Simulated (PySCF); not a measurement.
PySCF input (HF/def2-TZVPD):

```python
from pyscf import gto, scf, dft

mol = gto.M(
    atom='''
    B    -0.63828070    0.19445736    0.00069969
    N     0.63078365   -0.32099861   -0.00354644
    H    -1.61807449   -0.55359993   -0.02141969
    H    -0.93312821    1.40011256    0.02575142
    H     1.32712062    0.42819083    0.01699493
    ''',
    basis='def2-tzvpd',
    charge=-1,
    spin=0,
    verbose=4,
)

mf = scf.RHF(mol).density_fit(auxbasis='def2-universal-jkfit')
mf.conv_tol = 1e-9
mf.max_cycle = 100
mf.max_memory = 1500
mf.kernel()
if not mf.converged:
    mf = mf.newton()
    mf.kernel(mf.make_rdm1())
mf.analyze()
```

Output:

```
PySCF version 2.14.0

[INPUT] verbose = 4
[INPUT] num. atoms = 5
[INPUT] num. electrons = 16
[INPUT] charge = -1
[INPUT] spin (= nelec alpha-beta = 2S) = 0
[INPUT] symmetry False subgroup None
[INPUT] Mole.unit = angstrom
[INPUT] Symbol           X                Y                Z      unit          X                Y                Z       unit  Magmom
[INPUT]  1 B     -0.638280700000   0.194457360000   0.000699690000 AA   -1.206175713596   0.367471153306   0.001322222472 Bohr   0.0
[INPUT]  2 N      0.630783650000  -0.320998610000  -0.003546440000 AA    1.192008342354  -0.606599459266  -0.006701800317 Bohr   0.0
[INPUT]  3 H     -1.618074490000  -0.553599930000  -0.021419690000 AA   -3.057717635245  -1.046152250278  -0.040477347773 Bohr   0.0
[INPUT]  4 H     -0.933128210000   1.400112560000   0.025751420000 AA   -1.763356756006   2.645829281964   0.048663131119 Bohr   0.0
[INPUT]  5 H      1.327120620000   0.428190830000   0.016994930000 AA    2.507894506063   0.809163397750   0.032115763206 Bohr   0.0

nuclear repulsion = 26.6286524953201
number of shells = 41
number of NR pGTOs = 137
number of NR cGTOs = 101
basis = def2-tzvpd
ecp = {}

******** <class 'pyscf.df.df_jk.DFRHF'> ********
method = DFRHF
initial guess = minao
damping factor = 0
level_shift factor = 0
DIIS = <class 'pyscf.scf.diis.CDIIS'>
diis_start_cycle = 1
diis_space = 8
diis_damp = 0
SCF conv_tol = 1e-09
SCF conv_tol_grad = None
SCF max_cycles = 100
direct_scf = False
Set gradient conv threshold to 3.16228e-05
Initial guess from minao.
******** <class 'pyscf.df.df.DF'> ********
auxbasis = def2-universal-jkfit
init E= -80.7418484164716
  HOMO = -0.273908294223707  LUMO = 0.0475356086921988  gap/eV = 8.74693
cycle= 1 E= -80.8233236608268  delta_E= -0.0815  |g|= 0.475  |ddm|= 1.47
  HOMO = -0.0264110700283629  LUMO = 0.185985189823404  gap/eV = 5.77960
cycle= 2 E= -80.8635816609142  delta_E= -0.0403  |g|= 0.366  |ddm|= 1.47
  HOMO = -0.1239775745867  LUMO = 0.186299623323061  gap/eV = 8.44307
cycle= 3 E= -80.8925172103462  delta_E= -0.0289  |g|= 0.0383  |ddm|= 0.498
  HOMO = -0.129262559709456  LUMO = 0.18611264499663  gap/eV = 8.58180
cycle= 4 E= -80.8934256642791  delta_E= -0.000908  |g|= 0.0125  |ddm|= 0.11
  HOMO = -0.127202532245813  LUMO = 0.186259458907871  gap/eV = 8.52974
cycle= 5 E= -80.8935263341976  delta_E= -0.000101  |g|= 0.00492  |ddm|= 0.0223
  HOMO = -0.126681495308589  LUMO = 0.186252563575875  gap/eV = 8.51537
cycle= 6 E= -80.8935543132075  delta_E= -2.8e-05  |g|= 0.00208  |ddm|= 0.0166
  HOMO = -0.1263686081551  LUMO = 0.186297102007533  gap/eV = 8.50807
cycle= 7 E= -80.8935585081282  delta_E= -4.19e-06  |g|= 0.000416  |ddm|= 0.0118
  HOMO = -0.126435013314509  LUMO = 0.18630044161217  gap/eV = 8.50997
cycle= 8 E= -80.8935586617494  delta_E= -1.54e-07  |g|= 9.34e-05  |ddm|= 0.0039
  HOMO = -0.126417203456899  LUMO = 0.186301781665032  gap/eV = 8.50952
cycle= 9 E= -80.8935586719077  delta_E= -1.02e-08  |g|= 2.42e-05  |ddm|= 0.00127
  HOMO = -0.126414863537572  LUMO = 0.186302115762922  gap/eV = 8.50946
cycle= 10 E= -80.8935586724908  delta_E= -5.83e-10  |g|= 4.21e-06  |ddm|= 0.000323
  HOMO = -0.126415125382143  LUMO = 0.186302173162897  gap/eV = 8.50947
Extra cycle  E= -80.8935586725055  delta_E= -1.47e-11  |g|= 1.97e-06  |ddm|= 3.25e-05
converged SCF energy = -80.8935586725055
**** SCF Summaries ****
Total Energy =                         -80.893558672505549
Nuclear Repulsion Energy =              26.628652495320139
One-electron Energy =                 -165.703816028212856
Two-electron Energy =                   58.181604860387168
Two-electron Coulomb Energy =           69.907439710373069
DFT Exchange-Correlation Energy =      -11.725834849985901
HOMO-LUMO gap [eV] =                     8.509471125840653
**** MO energy ****
MO #1   energy= -15.259599993078   occ= 2
MO #2   energy= -7.33231636876978  occ= 2
MO #3   energy= -0.823908325011496 occ= 2
MO #4   energy= -0.421083974363631 occ= 2
MO #5   energy= -0.322957392248062 occ= 2
MO #6   energy= -0.244079962617274 occ= 2
MO #7   energy= -0.139944247318749 occ= 2
MO #8   energy= -0.126415125382143 occ= 2
MO #9   energy= 0.186302173162897  occ= 0
MO #10  energy= 0.268033598952934  occ= 0
MO #11  energy= 0.299757517408545  occ= 0
MO #12  energy= 0.301184633859731  occ= 0
MO #13  energy= 0.308308965410406  occ= 0
MO #14  energy= 0.317460342207748  occ= 0
MO #15  energy= 0.333982674296708  occ= 0
MO #16  energy= 0.36217781794039   occ= 0
MO #17  energy= 0.383244483105767  occ= 0
MO #18  energy= 0.395096746075263  occ= 0
MO #19  energy= 0.433824477387175  occ= 0
MO #20  energy= 0.44855349615131   occ= 0
MO #21  energy= 0.453313618317989  occ= 0
MO #22  energy= 0.494758323542447  occ= 0
MO #23  energy= 0.497781220786202  occ= 0
MO #24  energy= 0.527284127377366  occ= 0
MO #25  energy= 0.541271197794112  occ= 0
MO #26  energy= 0.547510802126958  occ= 0
MO #27  energy= 0.560265897529166  occ= 0
MO #28  energy= 0.587191773092751  occ= 0
MO #29  energy= 0.611216453404681  occ= 0
MO #30  energy= 0.621381337290917  occ= 0
MO #31  energy= 0.679652607327995  occ= 0
MO #32  energy= 0.708723888739327  occ= 0
MO #33  energy= 0.717369738118891  occ= 0
MO #34  energy= 0.752792129993114  occ= 0
MO #35  energy= 0.766690797188229  occ= 0
MO #36  energy= 0.804978477194231  occ= 0
MO #37  energy= 0.834192389371465  occ= 0
MO #38  energy= 0.88415495791026   occ= 0
MO #39  energy= 0.941428245603118  occ= 0
MO #40  energy= 0.963526668924598  occ= 0
MO #41  energy= 0.97779903026114   occ= 0
MO #42  energy= 1.01534854716671   occ= 0
MO #43  energy= 1.01840431655498   occ= 0
MO #44  energy= 1.08258553360784   occ= 0
MO #45  energy= 1.08285728376989   occ= 0
MO #46  energy= 1.13750116124568   occ= 0
MO #47  energy= 1.18184962196704   occ= 0
MO #48  energy= 1.25018858074617   occ= 0
MO #49  energy= 1.36562607256708   occ= 0
MO #50  energy= 1.42035007828392   occ= 0
MO #51  energy= 1.51019599031411   occ= 0
MO #52  energy= 1.56306830953443   occ= 0
MO #53  energy= 1.68741334610207   occ= 0
MO #54  energy= 1.76691555983891   occ= 0
MO #55  energy= 1.79218161420152   occ= 0
MO #56  energy= 1.84579422237219   occ= 0
MO #57  energy= 1.87792972800854   occ= 0
MO #58  energy= 1.93105939718262   occ= 0
MO #59  energy= 2.06053193498286   occ= 0
MO #60  energy= 2.11667592376708   occ= 0
MO #61  energy= 2.22223112056517   occ= 0
MO #62  energy= 2.31789479425292   occ= 0
MO #63  energy= 2.37691112834704   occ= 0
MO #64  energy= 2.40019379652256   occ= 0
MO #65  energy= 2.41010427531602   occ= 0
MO #66  energy= 2.47955999639717   occ= 0
MO #67  energy= 2.51430476591368   occ= 0
MO #68  energy= 2.54930995144387   occ= 0
MO #69  energy= 2.5629994475374    occ= 0
MO #70  energy= 2.6283437238012    occ= 0
MO #71  energy= 2.69284418849576   occ= 0
MO #72  energy= 2.75645185004735   occ= 0
MO #73  energy= 2.77707147656798   occ= 0
MO #74  energy= 2.81689328939675   occ= 0
MO #75  energy= 2.90979925185511   occ= 0
MO #76  energy= 3.00641414338413   occ= 0
MO #77  energy= 3.0687622985806    occ= 0
MO #78  energy= 3.16893133877395   occ= 0
MO #79  energy= 3.22521684735829   occ= 0
MO #80  energy= 3.34633742940488   occ= 0
MO #81  energy= 3.37901056132616   occ= 0
MO #82  energy= 3.5133505874251    occ= 0
MO #83  energy= 3.56592729755077   occ= 0
MO #84  energy= 3.67038121818246   occ= 0
MO #85  energy= 3.86282196574298   occ= 0
MO #86  energy= 4.01359675579391   occ= 0
MO #87  energy= 4.08747335138313   occ= 0
MO #88  energy= 4.79223816070561   occ= 0
MO #89  energy= 5.00878657890758   occ= 0
MO #90  energy= 5.02660980406015   occ= 0
MO #91  energy= 5.25622235506513   occ= 0
MO #92  energy= 5.4170327768092    occ= 0
MO #93  energy= 5.46731663250642   occ= 0
MO #94  energy= 5.56037730030284   occ= 0
MO #95  energy= 5.60195543869798   occ= 0
MO #96  energy= 5.66719798443558   occ= 0
MO #97  energy= 5.75082306825288   occ= 0
MO #98  energy= 5.95275854908874   occ= 0
MO #99  energy= 6.33000666674702   occ= 0
MO #100 energy= 15.9625565136431   occ= 0
MO #101 energy= 33.550859657377    occ= 0
 ** Mulliken pop on meta-lowdin orthogonal AOs  **
 ** Mulliken pop  **
pop of  0 B 1s            1.99992
pop of  0 B 2s            0.82565
pop of  0 B 3s            0.00418
pop of  0 B 4s            0.00064
pop of  0 B 5s            0.00137
pop of  0 B 6s            0.00052
pop of  0 B 2px           0.81540
pop of  0 B 2py           0.86948
pop of  0 B 2pz           0.58480
pop of  0 B 3px           0.00757
pop of  0 B 3py           0.00437
pop of  0 B 3pz           0.00726
pop of  0 B 4px           0.00192
pop of  0 B 4py           0.00087
pop of  0 B 4pz           0.00225
pop of  0 B 3dxy          0.00483
pop of  0 B 3dyz          0.00069
pop of  0 B 3dz^2         0.00116
pop of  0 B 3dxz          0.00773
pop of  0 B 3dx2-y2       0.00347
pop of  0 B 4dxy          0.00082
pop of  0 B 4dyz          0.00001
pop of  0 B 4dz^2         0.00017
pop of  0 B 4dxz          0.00056
pop of  0 B 4dx2-y2       0.00011
pop of  0 B 5dxy          0.00732
pop of  0 B 5dyz          0.00038
pop of  0 B 5dz^2         0.00040
pop of  0 B 5dxz          0.00305
pop of  0 B 5dx2-y2       0.00092
pop of  0 B 4f-3          0.00039
pop of  0 B 4f-2          0.00002
pop of  0 B 4f-1          0.00014
pop of  0 B 4f+0          0.00007
pop of  0 B 4f+1          0.00036
pop of  0 B 4f+2          0.00001
pop of  0 B 4f+3          0.00025
pop of  1 N 1s            1.99999
pop of  1 N 2s            1.43707
pop of  1 N 3s            0.01227
pop of  1 N 4s            0.00233
pop of  1 N 5s            0.00047
pop of  1 N 6s            0.00008
pop of  1 N 2px           1.29774
pop of  1 N 2py           1.55035
pop of  1 N 2pz           1.36235
pop of  1 N 3px           0.00335
pop of  1 N 3py           0.01453
pop of  1 N 3pz           0.01475
pop of  1 N 4px           0.00013
pop of  1 N 4py           0.00067
pop of  1 N 4pz           0.00035
pop of  1 N 3dxy          0.00285
pop of  1 N 3dyz          0.00176
pop of  1 N 3dz^2         0.00329
pop of  1 N 3dxz          0.00011
pop of  1 N 3dx2-y2       0.00143
pop of  1 N 4dxy          0.00060
pop of  1 N 4dyz          0.00006
pop of  1 N 4dz^2         0.00027
pop of  1 N 4dxz          0.00052
pop of  1 N 4dx2-y2       0.00007
pop of  1 N 5dxy          0.00144
pop of  1 N 5dyz          0.00004
pop of  1 N 5dz^2         0.00006
pop of  1 N 5dxz          0.00095
pop of  1 N 5dx2-y2       0.00022
pop of  1 N 4f-3          0.00049
pop of  1 N 4f-2          0.00001
pop of  1 N 4f-1          0.00020
pop of  1 N 4f+0          0.00008
pop of  1 N 4f+1          0.00016
pop of  1 N 4f+2          0.00002
pop of  1 N 4f+3          0.00036
pop of  2 H 1s            1.11640
pop of  2 H 2s            0.00094
pop of  2 H 3s            0.00065
pop of  2 H 2px           0.00056
pop of  2 H 2py           0.00066
pop of  2 H 2pz           0.00001
pop of  2 H 3px           0.00270
pop of  2 H 3py           0.00078
pop of  2 H 3pz           0.00029
pop of  3 H 1s            1.13415
pop of  3 H 2s            0.00140
pop of  3 H 3s            0.00083
pop of  3 H 2px           0.00059
pop of  3 H 2py           0.00037
pop of  3 H 2pz           0.00004
pop of  3 H 3px           0.00078
pop of  3 H 3py           0.00153
pop of  3 H 3pz           0.00041
pop of  4 H 1s            0.83624
pop of  4 H 2s            0.00648
pop of  4 H 3s            0.00231
pop of  4 H 2px           0.00091
pop of  4 H 2py           0.00446
pop of  4 H 2pz           0.00722
pop of  4 H 3px           0.00014
pop of  4 H 3py           0.00431
pop of  4 H 3pz           0.00442
 ** Mulliken atomic charges  **
charge of    0B =     -0.15906
charge of    1N =     -0.71138
charge of    2H =     -0.12298
charge of    3H =     -0.14010
charge of    4H =      0.13352

WARN: System has nonzero charge -1; the dipole moment is origin-dependent.
Location of origin: [0. 0. 0.]

Dipole moment(X, Y, Z, Debye):  0.32908,  1.40318,  0.03296
```
